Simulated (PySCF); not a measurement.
## Spin–spin coupling constants

Bonds (- single, = double, # triple, : aromatic): C1-Si2, Si2-Se3, Si2-C4, C4-C5, C5-C6, C6-C7, C7-C8, C8-F9, C8-F10, C8-F11, C7-C4. C1 carries H12, H13, H14; Si2 carries H15; Se3 carries H16; C4 carries H17; C5 carries H18, H19; C6 carries H20, H21; C7 carries H22. Stereochemistry as in C[Si@@H]([SeH])[C@@H]1CC[C@@H]1C(F)(F)F. H19, H21 are cis to Si2 on the ring; H18, H20 are trans to Si2 on the ring.

Couplings: B3LYP/pcJ-1 (pcSseg-1 on Se) (spin–dipole term only in couplings to heteroatoms) in PySCF 2.14.0 with density-fitted response routines, geometry PBE0-D3(BJ)/def2-SVP; gas phase, one conformer, non-relativistic. Couplings are averaged over pairs made equivalent by symmetry, fast rotation or ring inversion, so a value needn't be that of the named pair in this geometry, while other rotamers aren't included; one pair stands for each set, and the list holds a selection of those of at least 1.5 Hz over up to four bonds, among pairs with at least one Si or F or H atom (others weren't computed). One-bond C–F couplings come out tens of Hz too large with common functionals.

Isotopes: $^{13}$C, $^{19}$F, $^{29}$Si, $^{1}$H.

```
    pair  bonds  J (Hz)
 C1, Si2      1       ?
 C1, H12      1       ?
 Si2, C4      1   -48.8
Si2, H15      1  -236.1
 C4, H17      1   135.7
 C5, H18      1   141.2
 C5, H19      1       ?
 C6, H20      1   147.4
 C6, H21      1   142.5
 C7, H22      1   140.8
  C8, F9      1  -340.8
 C1, H15      2     8.5
 Si2, C7      2       ?
 C6, H18      2       ?
  C7, F9      2    32.7
 C8, H22      2    -4.5
Si2, H22      3       ?
 C4, H20      3    11.1
 C8, H17      3     2.1
 C8, H21      3       ?
H12, H15      3     3.9
H15, H16      3     1.9
H17, H22      3       ?
H19, H20      3     2.1
 C8, H19      4     3.0
H15, H18      4     1.8
```

Question: Estimate the withheld couplings, with signs.

Answer: 
- $^{1}J$(C1,Si2) = -49.8 Hz (bond length 1.877 Å)
- $^{1}J$(C1,H12) = 131.8 Hz (bond length 1.101 Å, sp3 carbon)
- $^{1}J$(C5,H19) = 147.4 Hz (bond length 1.101 Å, sp3 carbon)
- $^{2}J$(Si2,C7) = 2.7 Hz (angle at C4 122°)
- $^{2}J$(C6,H18) = -3.6 Hz (angle at C5 113°)
- $^{3}J$(Si2,H22) = -11.0 Hz (dihedral angle 148°)
- $^{3}J$(C8,H21) = 6.1 Hz (dihedral angle 31°)
- $^{3}J$(H17,H22) = 11.7 Hz (dihedral angle 22°)

Relativistic effects of the heavier atoms present are left out.

The PySCF run behind this (22 atoms in its input) needed 3.1 min (wall time) on 2 threads of AMD EPYC 7B13, with a peak memory of 2.8 GiB. The host was shared with other jobs, which can slow a run.
